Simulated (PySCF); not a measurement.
Someone meant to run CCSD/STO-3G in PySCF on C6H5, doublet, at a GFN2-xTB geometry.

Input for PySCF:
```python
from pyscf import gto, scf, cc

mol = gto.M(
    atom='''
C 
C  1 1.363243
C  2 1.394093 1 117.253447
C  3 1.383890 2 119.822685 1 -0.000000
C  4 1.383890 3 120.832569 2 0.000000
C  1 1.363243 2 125.015165 3 0.000000
H  2 1.079679 1 122.223480 6 -179.999999
H  3 1.080832 4 120.584017 5 180.000000
H  4 1.080871 5 119.583715 6 180.000000
H  5 1.080832 4 120.584017 9 0.000000
H  6 1.079679 1 122.223480 2 -180.000000
''',
    basis='sto-3g',
    charge=0,
    spin=1,
    verbose=3,
)

mf = scf.UHF(mol)
mf.max_cycles = 200
mf.conv_tol = 1e-2
mf.kernel()

mycc = cc.CCSD(mf)
mycc.kernel()
print('E(CCSD) = %.10f' % mycc.e_tot)
```

The log (banner, timings and long lists left out):

```
<class 'pyscf.scf.uhf.UHF'> does not have attributes  max_cycles

converged SCF energy = -227.236235869149  <S^2> = 0.75962381  2S+1 = 2.0096008
E(UCCSD) = -227.6371980346598  E_corr = -0.4009621655112552
E(CCSD) = -227.6371980347
```

Task: Why isn't this the intended calculation, and what should change?

Result: mf.max_cycles is no attribute (max_cycle is), and conv_tol is loose. The run ends without an error, but with the wrong result: -227.63720 Eh against -227.63679 Eh at the default tolerance (-0.257 kcal/mol). Signs: <S^2> 0.76 in place of 0.82. Mend: drop both lines, then check the reference with a stability analysis (mf.stability()). At the default tolerance the SCF settles at -227.23375 Eh, above the loosely converged -227.23624 Eh, so it is a stationary point but not the lowest UHF solution; the -227.63679 Eh and the <S^2> of 0.82 belong to that higher solution.
```diff
 mf = scf.UHF(mol)
-mf.max_cycles = 200
-mf.conv_tol = 1e-2
 mf.kernel()
```
